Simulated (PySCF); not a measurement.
A PySCF script (with the pyscf-properties extension) for the NMR shieldings of SMILES C[C@@H]1C[O+](C)[B@@H-]1CBr, C5H12BBrO, on a GFN2-xTB geometry:

```python
import basis_set_exchange as bse
import numpy as np
from pyscf import gto, dft
from pyscf.prop import nmr

atoms = """
C    -1.744917   -1.401300   -0.506897
C    -1.176805   -0.368194    0.458179
C    -0.993166    1.008305   -0.185125
O     0.431840    0.908159   -0.358978
C     1.195726    2.081582   -0.175900
B     0.436967   -0.346944    0.741334
C     1.357800   -1.532105    0.164424
Br    3.249102   -0.994427    0.080445
H    -2.785667   -1.181256   -0.744892
H    -1.699718   -2.391692   -0.060661
H    -1.179881   -1.417933   -1.435733
H    -1.821428   -0.320560    1.336418
H    -1.238213    1.829601    0.494354
H    -1.480558    1.175033   -1.151536
H     0.945959    2.804202   -0.956683
H     2.245449    1.802003   -0.256615
H     1.014130    2.526644    0.807285
H     0.771495    0.083205    1.793090
H     1.120670   -1.841816   -0.851125
H     1.346067   -2.411829    0.805578
"""
names = dict.fromkeys(["C", "O", "B", "Br", "H"], "pcSseg-1")
basis = {el: gto.basis.parse(bse.get_basis(n, elements=[el], fmt="nwchem")) for el, n in names.items()}
mol = gto.M(atom=atoms, basis=basis, charge=0, verbose=0)
mf = dft.RKS(mol, xc="PBE0")
mf.grids.level = 2
mf.grids.alignment = dft.numint.BLKSIZE   # the property module wants whole blocks of grid points
mf.conv_tol = 1e-9
mf.kernel()

calc = nmr.RKS(mf)   # GIAO
C = mf.mo_coeff
Co = C[:, mf.mo_occ > 0]
resp = mf.gen_response(singlet=True, hermi=2)
def vind(x):   # induced exchange potential for any number of trial vectors
    d = np.einsum("pi,xij,qj->xpq", C, 2 * x.reshape(-1, C.shape[1], Co.shape[1]), Co, optimize=True)
    return np.einsum("xpq,pi,qj->xij", resp(d - d.transpose(0, 2, 1)), C, Co, optimize=True).ravel()
mo1, _ = nmr.rhf.solve_mo1(calc, with_cphf=vind)
sigma = calc.kernel(mo1)
for i, s in enumerate(sigma):   # ppm
    print("%2d %-2s %9.2f" % (i, mol.atom_pure_symbol(i), np.trace(s) / 3))
```

Task: Give the expected output.

Result: 
```
 0 C     169.37
 1 C     165.33
 2 C      97.48
 3 O     319.22
 4 C     121.15
 5 B      86.80
 6 C     149.88
 7 Br   2511.67
 8 H      30.59
 9 H      30.70
10 H      30.52
11 H      30.26
12 H      27.26
13 H      27.43
14 H      28.33
15 H      26.99
16 H      28.46
17 H      27.85
18 H      28.55
19 H      28.93
```

These numbers come from an equivalent density-fitted implementation of the same equations, which agrees with the script to about 0.01 ppm for H and up to a few tenths of a ppm for heavy atoms, so last digits may differ.

Relativistic effects, spin–orbit coupling among them, are left out; they matter for Br and for the light atoms bonded to it.

Size and cost of the density-fitted run: 220 basis functions, 110 s wall time on 1 thread of an Arm Neoverse N1, shared host; peak memory 0.94 GiB.
